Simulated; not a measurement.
Correlation energies from several functionals, in hartree. Species: Tl2+ [Xe] 4f14 5d10 6s1; Ba+ [Xe] 6s1; Be3+ 1s1; Ag+ [Kr] 4d10. Calculated with a radial shooting solver on a logarithmic mesh with Libxc functionals: non-relativistic Kohn-Sham, exchange-only LDA, spin-polarised, spherical densities, point nucleus. Every spin shell is full or empty, so the densities are truly spherical. Functionals are evaluated on that one density, not self-consistently.

functional     Tl2+      Ba+        Be3+      Ag+
PW92        -8.3435  -5.3180   -0.037584  -4.4080
VWN5        -8.3777  -5.3407   -0.037517  -4.4275
Wigner      -4.2781  -2.9133           0  -2.4681
Chachiyo    -8.2533  -5.2507   -0.037188  -4.3488
PBE         -4.9122  -2.9835  -0.0061929  -2.4526
PBEsol      -5.4947  -3.3733  -0.0086568  -2.7760
LYP         -4.3354  -2.8071           0  -2.3435
P86         -5.5129  -3.3888   0.0047996  -2.7745
PW91        -5.2701  -3.2231  -0.0080311  -2.6496
OP (B88)    -4.2571  -2.7260           0  -2.2798
TPSS        -4.9086  -2.9834           0  -2.4543
revTPSS     -4.9476  -3.0183           0  -2.4837
r2SCAN      -4.9530  -3.0066           0  -2.4622

Time and hardware: 4 timed runs behind this took 0.05 to 0.31 s of wall time each, on one thread (processor not recorded).
